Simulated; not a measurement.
Reaction (ligand exchange at a Ga–C bond): `O/C(Cl)=[CH]/[GaH2]` + `[OH][SbH2]` → `[GaH2][O][SbH2]` + `C=C(O)Cl`

Gas-phase electronic energies from the program, PBE0-D4/def2-TZVP geometries. CBS: MP2 limit from def2 TZ/QZ plus the TZ coupled-cluster correction, frozen cores. DFT in def2-TZVPP. Elements past krypton have def2 core potentials. For Ga, Sb outer-core shells are correlated without core-valence functions, which leaves a few kJ/mol of doubt a bond. Scalar relativity is left out up to krypton. Each species was taken in one conformer, which may not be the lowest.

```
             level  ΔE (kcal/mol)
           ωB97X-V          -14.8
            r2SCAN          -13.7
         CAM-B3LYP          -15.7
     HF/def2-TZVPP          -17.9
   CCSD/def2-TZVPP          -15.3
     HF/def2-QZVPP          -18.2
SCS-MP2/def2-QZVPP          -15.3
      HF/CBS(def2)          -18.2
```

(1) What does CCSD(T)/CBS give? (Estimate.)

Largest T1 diagnostic among the species: 0.016.

Answers

(1) The program gave: -13.9 kcal/mol. The listed levels differ from it by -0.9, 0.2, -1.8, -4.0, -1.4, -4.3, -1.4, -4.3 kcal/mol.

Leaving LDA and LC-ωPBE aside and taking each functional with its dispersion term where it has one, the values, not all of them listed here, spread over 3.8 kcal/mol, from BHLYP-D4 to revPBE-D4. LDA lies +0.7 kcal/mol from PBE without D4. At CCSD(T), def2-SVP lies −4.3 kcal/mol from the extrapolated value and def2-TZVPP −1.0 kcal/mol.

CCSD(T)/CBS has its own doubt, a few kJ/mol and more with outer-core shells, so smaller differences from it don't rank the levels.

Wall times of runs on species here (5 to 9 atoms): revPBE-D4/def2-TZVPP single point (4 runs), 1 to 2.1 s each; PBE0-D4/def2-TZVPP single point (4 runs), 1.1 to 3.8 s each; MP2/def2-QZVPP single point (4 runs), 4.6 to 18 s each; PBE0-D4/def2-TZVP vibrational analysis (4 runs), 27 s to 2.1 min each. They ran on 2 to 4 threads of various Arm Neoverse and Intel Xeon processors. The hosts were shared, and the program was a development build.
